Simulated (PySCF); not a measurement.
AlCl2Br, SMILES [Cl][Al]([Br])[Cl]. Atoms are numbered in the order given.

```xyz
4

Al     0.0000     0.0000     0.5153
Cl     0.0000     1.7962     1.5645
Cl     0.0000    -1.7962     1.5645
Br     0.0000     0.0000    -1.7112
```

Geometry: PBE0-D3(BJ)/def2-SVP.

Computed with PySCF with CAM-B3LYP/def2-TZVPD.

Mulliken values depend strongly on the basis, most of all with diffuse functions as here. ESP charges are fitted to the potential on shells at 1.4 to 2.0 van der Waals radii. Atomic charges (e):

```tsv
atom	ESP fit	meta-Löwdin	IAO	Mulliken
Al1	0.61	0.88	0.94	0.46
Cl2	-0.22	-0.31	-0.34	-0.16
Cl3	-0.22	-0.31	-0.34	-0.16
Br4	-0.18	-0.27	-0.27	-0.15
```
